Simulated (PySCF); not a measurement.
These are ωB97X-D3(BJ)/def2-TZVP // B3LYP-D3(BJ)/def2-TZVP in PySCF values and carry that method's errors.

```python
import json, numpy as np
from pyscf import gto, dft
from fastk import lowrank_exchange
atoms = """
Cl    -1.517674    -0.700277    -0.288434
B      0.001405     0.123414    -0.067485
Cl     1.502515    -0.631369    -0.527767
H      0.013752     1.208232     0.400651
"""
def scf(charge, spin, dm0=None):
    mol = gto.M(atom=atoms, basis='def2-tzvp', ecp={}, charge=charge, spin=spin, verbose=4, max_memory=3780)
    mf = dft.KS(mol, xc='wb97x-d3bj').density_fit(auxbasis="def2-universal-jkfit")
    mf.grids.level = 3
    mf.conv_tol = 1e-8
    mf.max_cycle = 60
    mf.kernel(dm0)
    if not mf.converged:
        mf = mf.newton().run(mf.mo_coeff, mf.mo_occ).undo_soscf()
    return mf
mf = scf(0, 0)
lowrank_exchange(mf)  # same exchange matrices as the stock routine, built faster for response steps
e, occ = np.ravel(mf.mo_energy), np.ravel(mf.mo_occ)
ev = 27.211386245988
occupied, empty = np.sort(e[occ > 0]) * ev, np.sort(e[occ == 0]) * ev
print("highest occupied levels (eV):", np.round(occupied[-6:], 3))
print("lowest empty levels (eV):", np.round(empty[:6], 3))
res = dict(converged=bool(mf.converged), energy=mf.e_tot, dispersion=float(mf.get_dispersion()) if mf.do_disp() else 0.0, nlc=bool(mf.do_nlc()), nao=mf.mol.nao, cycles=mf.cycles,
           occupied=occupied[-8:].tolist(), empty=empty[:8].tolist(), dipole=mf.dip_moment().tolist(), s2=float(mf.spin_square()[0]),
           mulliken=mf.mulliken_pop(verbose=3)[1].tolist(), meta_lowdin=mf.mulliken_meta(verbose=3)[1].tolist())
mf.grids = dft.gen_grid.Grids(mf.mol).set(level=1).build()  # coarser grid for the response steps
for singlet, n in ((True, 6), (False, 3)):
    td = mf.TDA(); td.singlet = singlet; td.nstates = n; td.conv_tol = 1e-4; td.kernel(); td.analyze(verbose=3)
    res["singlets" if singlet else "triplets"] = dict(e=(td.e * ev).tolist(), converged=np.ravel(td.converged).tolist(), f=td.oscillator_strength().tolist() if singlet else None)
json.dump(res, open("result.json", "w"))
```

Output (fastk is a local helper that only speeds up exchange builds; the second block of atomic charges is the meta-Löwdin one):

```
nuclear repulsion = 111.421222254319
number of shells = 41
number of NR pGTOs = 180
number of NR cGTOs = 111
basis = def2-tzvp
ecp = {}

******** <class 'pyscf.df.df_jk.DFRKS'> ********
method = DFRKS
initial guess = minao
damping factor = 0
level_shift factor = 0
DIIS = <class 'pyscf.scf.diis.CDIIS'>
diis_start_cycle = 1
diis_space = 8
diis_damp = 0
SCF conv_tol = 1e-08
SCF conv_tol_grad = None
SCF max_cycles = 60
direct_scf = False
XC library pyscf.dft.libxc version 7.1.2
    S. Lehtola, C. Steigemann, M. J. T. Oliveira, and M. A. L. Marques,  SoftwareX 7, 1–5 (2018)
XC functionals = wb97x-d3bj
    N. Mardirossian and M. Head-Gordon,  Phys. Chem. Chem. Phys. 16, 9904–9924 (2014)
radial grids:
    Treutler-Ahlrichs [JCP 102, 346 (1995); DOI:10.1063/1.469408] (M4) radial grids

becke partition: Becke, JCP 88, 2547 (1988); DOI:10.1063/1.454033
grids dens level: 3
symmetrized grids: False
small_rho_cutoff = 0
Initial guess from minao.
tot grids = 61616
******** <class 'pyscf.df.df.DF'> ********
auxbasis = def2-universal-jkfit
Create RSH-DF object <pyscf.df.df.DF object at 0x143661469510> for omega=0.3
******** <class 'pyscf.df.df.DF'> ********
auxbasis = auxmol.basis = def2-universal-jkfit
Calc dispersion correction with DFTD3.
Parameters: xc=wb97x, version=d3bj, atm=False
init E= -946.23543256892
  HOMO = -0.38443714433329  LUMO = -0.0330911302800843  gap/eV = 9.56061
cycle= 1 E= -945.945476228358  delta_E= 0.29  |g|= 0.357  |ddm|= 1.52
  HOMO = -0.423824535387784  LUMO = -0.0348967891636072  gap/eV = 10.58326
cycle= 2 E= -945.963930722554  delta_E= -0.0185  |g|= 0.319  |ddm|= 0.509
  HOMO = -0.433159962346835  LUMO = 0.0133533387644782  gap/eV = 12.15025
cycle= 3 E= -945.988976133695  delta_E= -0.025  |g|= 0.0228  |ddm|= 0.194
  HOMO = -0.433062568637024  LUMO = 0.0166701262129898  gap/eV = 12.23785
cycle= 4 E= -945.989243684088  delta_E= -0.000268  |g|= 0.00621  |ddm|= 0.0387
  HOMO = -0.432936635903983  LUMO = 0.016755819001073  gap/eV = 12.23675
cycle= 5 E= -945.989273732632  delta_E= -3e-05  |g|= 0.00102  |ddm|= 0.0153
  HOMO = -0.433086596010515  LUMO = 0.0165772242400699  gap/eV = 12.23598
cycle= 6 E= -945.989274505513  delta_E= -7.73e-07  |g|= 0.000401  |ddm|= 0.00211
  HOMO = -0.433042049979957  LUMO = 0.0166168988375546  gap/eV = 12.23584
cycle= 7 E= -945.989274562996  delta_E= -5.75e-08  |g|= 8.15e-05  |ddm|= 0.000443
  HOMO = -0.433045970372031  LUMO = 0.0166259748269511  gap/eV = 12.23620
cycle= 8 E= -945.989274567715  delta_E= -4.72e-09  |g|= 1.12e-05  |ddm|= 0.000192
  HOMO = -0.433046316052064  LUMO = 0.0166250258142746  gap/eV = 12.23618
Extra cycle  E= -945.989274567802  delta_E= -8.69e-11  |g|= 4.41e-06  |ddm|= 2.56e-05
converged SCF energy = -945.989274567802
highest occupied levels (eV): [-15.079 -14.777 -13.533 -12.168 -11.828 -11.784]
lowest empty levels (eV): [0.452 3.19  3.911 4.17  4.898 5.164]
Calc dispersion correction with DFTD3.
Parameters: xc=wb97x, version=d3bj, atm=False
Dipole moment(X, Y, Z, Debye):  0.00566,  0.49832,  0.21508
 ** Mulliken atomic charges  **
charge of    0Cl =     -0.09857
charge of    1B =      0.16022
charge of    2Cl =     -0.09857
charge of    3H =      0.03692
 ** Mulliken atomic charges  **
charge of    0Cl =     -0.04622
charge of    1B =      0.06578
charge of    2Cl =     -0.04622
charge of    3H =      0.02666
tot grids = 20288

******** <class 'pyscf.tdscf.rks.TDA'> for <class 'pyscf.df.df_jk.DFRKS'> ********
nstates = 6 singlet
deg_eia_thresh = 1.000e-03
wfnsym = None
conv_tol = 0.0001
eigh lindep = 1e-12
eigh level_shift = 0
eigh max_cycle = 100

Excitation energies (eV)
[6.05656245 6.236094   7.36315179 8.6019969  8.99172968 9.04431928]

** Singlet excitation energies and oscillator strengths **
Excited State   1:      6.05656 eV    204.71 nm  f=0.0018
Excited State   2:      6.23609 eV    198.82 nm  f=0.0000
Excited State   3:      7.36315 eV    168.38 nm  f=0.1772
Excited State   4:      8.60200 eV    144.13 nm  f=0.0441
Excited State   5:      8.99173 eV    137.89 nm  f=0.0000
Excited State   6:      9.04432 eV    137.09 nm  f=0.0020

******** <class 'pyscf.tdscf.rks.TDA'> for <class 'pyscf.df.df_jk.DFRKS'> ********
nstates = 3 triplet
deg_eia_thresh = 1.000e-03
wfnsym = None
conv_tol = 0.0001
eigh lindep = 1e-12
eigh level_shift = 0
eigh max_cycle = 100

Excitation energies (eV)
[5.67270337 6.05647387 6.19907605]

** Triplet excitation energies and oscillator strengths **
Excited State   1:      5.67270 eV    218.56 nm  f=0.0000
Excited State   2:      6.05647 eV    204.71 nm  f=0.0000
Excited State   3:      6.19908 eV    200.00 nm  f=0.0000
```

Cost: around 50 core-seconds (rough).
